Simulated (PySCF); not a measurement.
Geometry:
```json
{"atom": "C1", "x (Å)": "2.098", "y (Å)": "-0.200", "z (Å)": "0.299"}
{"atom": "N2", "x (Å)": "0.681", "y (Å)": "-0.143", "z (Å)": "0.096"}
{"atom": "C3", "x (Å)": "0.060", "y (Å)": "0.860", "z (Å)": "-0.733"}
{"atom": "C4", "x (Å)": "-1.399", "y (Å)": "0.402", "z (Å)": "-0.807"}
{"atom": "C5", "x (Å)": "-1.593", "y (Å)": "-0.401", "z (Å)": "0.474"}
{"atom": "C6", "x (Å)": "-0.197", "y (Å)": "-0.866", "z (Å)": "0.843"}
{"atom": "O7", "x (Å)": "0.098", "y (Å)": "-1.705", "z (Å)": "1.666"}
{"atom": "H8", "x (Å)": "2.478", "y (Å)": "0.737", "z (Å)": "0.720"}
{"atom": "H9", "x (Å)": "2.621", "y (Å)": "-0.393", "z (Å)": "-0.642"}
{"atom": "H10", "x (Å)": "2.302", "y (Å)": "-1.011", "z (Å)": "0.998"}
{"atom": "H11", "x (Å)": "0.157", "y (Å)": "1.857", "z (Å)": "-0.280"}
{"atom": "H12", "x (Å)": "0.536", "y (Å)": "0.900", "z (Å)": "-1.717"}
{"atom": "H13", "x (Å)": "-1.533", "y (Å)": "-0.244", "z (Å)": "-1.676"}
{"atom": "H14", "x (Å)": "-2.088", "y (Å)": "1.241", "z (Å)": "-0.906"}
{"atom": "H15", "x (Å)": "-1.958", "y (Å)": "0.217", "z (Å)": "1.300"}
{"atom": "H16", "x (Å)": "-2.267", "y (Å)": "-1.251", "z (Å)": "0.380"}
```

Geometry: PBE0-D3(BJ)/def2-TZVP; GIAO shifts from PySCF 2.14, gas phase, non-relativistic, averaged over equivalent atoms.

At wB97X-D/pcSseg-2 (378 basis functions, 74 s wall time on 1 thread of an Arm Neoverse V2, shared host):
| atoms | δ (ppm) |
| --- | --- |
| C6 | 184.0 |
| C3 | 52.4 |
| C5 | 34.1 |
| C1 | 30.2 |
| C4 | 21.9 |
| N2 | 126.8 |
| O7 | 376.7 |
| H11/H12 | 3.19 |
| H8/H9/H10 | 2.81 |
| H15/H16 | 2.14 |
| H13/H14 | 1.85 |

δ = σ(ref) − σ, references computed at the same level: TMS for ¹³C (186.29 ppm) and ¹H (31.63 ppm); ¹⁵N (262.16 ppm) against NH3; ¹⁷O (328.24 ppm) against H2O.

Problem. Estimate the result of repeating the calculation with KT3/pcSseg-2.

Solution. 
```
    atoms  δ at KT3/pcSseg-2  change
       C6              167.0   -17.0
       C3               53.4    +1.0
       C5               33.1    -1.0
       C1               30.3    +0.1
       C4               22.9    +1.0
       N2              130.4    +3.6
       O7              350.7   -26.0
  H11/H12               3.34   +0.15
H8/H9/H10               2.85   +0.04
  H15/H16               2.14   +0.00
  H13/H14               1.93   +0.08
```

Scale: TMS for ¹³C (σ = 183.24 ppm), ¹H (σ = 31.63 ppm); ¹⁵N (σ = 261.05 ppm) vs NH3; ¹⁷O (σ = 325.30 ppm) against H2O (reference shieldings calculated alike).

The largest change is at O7 (amide-type carbonyl oxygen). Cost: 378 basis functions, 83 s wall time on 1 thread of an Arm Neoverse V2, shared host. The order of the carbon signals is the same at both levels.

Unscaled 17O shifts of doubly bonded oxygen tend to come out too high, by tens of ppm or more. Experimental scales use liquid or dissolved standards, which lie at an offset from isolated NH3 (liquid NH3: subtract about 20 ppm) and H2O (liquid H2O: subtract about 36 ppm).
